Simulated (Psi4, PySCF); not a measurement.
C$_{2}$H$_{4}$BCl$_{2}$N (SMILES CC#N.ClBCl), singlet, geometry from GFN2-xTB, atoms displaced at random by about 0.08 Å a coordinate. Base run: B3LYP/STO-3G, gradient in PySCF.

Here is a job for PySCF.
```python
from pyscf import gto, scf, dft

mol = gto.Mole()
mol.atom = '''
    B     0.67665905   -0.95452641   -0.08983226
    H     1.48291837   -1.38009011   -0.61072263
    Cl    0.81794695   -0.50338110    1.75722918
    Cl   -1.10681235   -1.62412607   -0.54600498
    C    -0.33785040    2.97380799   -1.30465460
    C     0.19874473    1.62104132   -0.68689962
    N     0.60968981    0.44288517   -0.57103503
    H    -1.20031161    3.01839387   -1.40881039
    H     0.43002840    3.29692817   -2.14529983
    H     0.06249028    3.80284529   -0.19884491
'''
mol.basis = 'sto-3g'
mol.verbose = 4
mol.build()

mf = dft.RKS(mol)
mf.xc = 'b3lyp'
mf.kernel()
g = mf.nuc_grad_method()
grad = g.kernel()
```

Programs used: Psi4, PySCF; a row that names a program was run with it.

The coordinate followed is x of atom 4.

The base run was repeated with changes; each row names its change, and settings that it needs were set with it.

| change | dE/dx (Eh/bohr) | net force (Eh/bohr) |
|---|---|---|
| base | -0.027888 | 0.000073 |
| grids.level = 0; grid_response = on | -0.026909 | 0.000000 |
| grids.level = 5; grid_response = on | -0.027938 | 0.000000 |
| finite difference step (bohr) = 0.05; conv_tol = 1e-11 | -0.027826 | - |
| finite difference step (bohr) = 0.01; conv_tol = 1e-11 | -0.027928 | - |
| grids.level = 1; grid_response = on | -0.028003 | 0.000000 |
| code = psi4 | -0.027970 | 0.000144 |
| density fitting = on; auxbasis_response = off | -0.028445 | 0.000813 |
| grid_response = on | -0.027932 | 0.000000 |
| finite difference step (bohr) = 1e-3; conv_tol = 1e-11 | -0.027932 | - |
| grids.level = 5; grid_response = off | -0.027941 | 0.000008 |
| grids.level = 1; grid_response = off | -0.028053 | 0.000362 |

The net force is zero for an exact gradient.
